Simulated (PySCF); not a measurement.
A GIAO shielding run with PySCF (density fitting, non-relativistic, gas phase) on SMILES [SiH3]c1cnncn1, C3H5N3Si:

```
$ OMP_NUM_THREADS=1 python probes_run.py task.json out

{"job": {"kind": "nmr", "xc": "PBE0", "basis": "cc-pVTZ", "pop": true}, "charge": 0, "multiplicity": 1}
Si     1.626473     0.629330    -0.076596
C     -0.267643     0.811491    -0.023574
C     -0.920431     2.055616     0.015665
N     -2.242141     2.159869     0.054265
N     -2.962568     1.058326     0.054894
C     -2.328718    -0.109549     0.015759
N     -1.010275    -0.296457    -0.023474
H      1.967264    -0.817192    -0.111480
H      2.208233     1.285626     1.132365
H      2.144559     1.328457    -1.290615
H     -0.368028     3.001300     0.016810
H     -2.968212    -0.999078     0.016970
```

Hardware: 1 thread of an Arm Neoverse V2, shared host. The job also computes population analyses, field gradients, ring-centre shieldings.

Problem. How large is the calculation?

Solution. 58 electrons, 284 basis functions and 761 auxiliary functions.

Problem. How long does it take, and how much memory does it need?

Solution. 43 s of wall time, with 14 SCF cycles and 6 response iterations; peak memory 1.1 GiB. Times on a shared host scatter by some tens of per cent.

Problem. And these other runs on the same molecule and hardware: GIAO shielding at PBE0/6-311+G(2d,p); GIAO shielding at PBE0/6-31G*; GIAO shielding at PBE0/IGLO-III; GIAO shielding at PBE0/aug-cc-pVDZ; GIAO shielding at PBE0/cc-pVDZ; GIAO shielding at PBE0/def2-SVP?

Solution. PBE0/6-311+G(2d,p): 227 functions, 29 s; PBE0/6-31G*: 112 functions, 11 s; PBE0/IGLO-III: 304 functions, 46 s; PBE0/aug-cc-pVDZ: 210 functions, 28 s; PBE0/cc-pVDZ: 127 functions, 13 s; PBE0/def2-SVP: 127 functions, 12 s.
